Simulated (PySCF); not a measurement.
Cl2H4SSi2, SMILES Cl[SiH2]S[SiH2]Cl. Heavy atoms are numbered as in [SiH2:1]([Cl:2])[S:3][SiH2:4][Cl:5]. Hydrogens are named by the atom that carries them.

Geometry: r2SCAN-D4/def2-SVP. The structure was generated by enumeration, and PubChem lists no compound with its InChIKey, so it may never have been made. Other conformers were not sampled.

Computed with ωB97X/def2-TZVP in PySCF.

ESP charges are fitted to the potential on shells at 1.4 to 2.0 van der Waals radii. Atomic charges (e), one atom of each kind:

| atom | ESP fit | IAO | Löwdin | meta-Löwdin | Mulliken |
|---|---|---|---|---|---|
| Si1 (SiH2) | 0.10 | 0.78 | -0.28 | 0.67 | 0.37 |
| Cl2 | -0.11 | -0.33 | 0.20 | -0.30 | -0.22 |
| S3 | -0.13 | -0.43 | 0.28 | -0.39 | -0.29 |
| H on Si1 | 0.02 | -0.13 | -0.03 | -0.09 | 0.00 |

### Question
Give the Mayer and Wiberg (Löwdin basis) orders of the bonds. (Estimate from the structure and the level; the computed values follow.)

### Answer

| bond | Mayer | Wiberg |
|---|---|---|
| Si1–Cl2 | 1.17 | 1.83 |
| Si1–S3 | 1.12 | 1.53 |
| S3–Si4 | 1.12 | 1.53 |
| Si4–Cl5 | 1.17 | 1.83 |
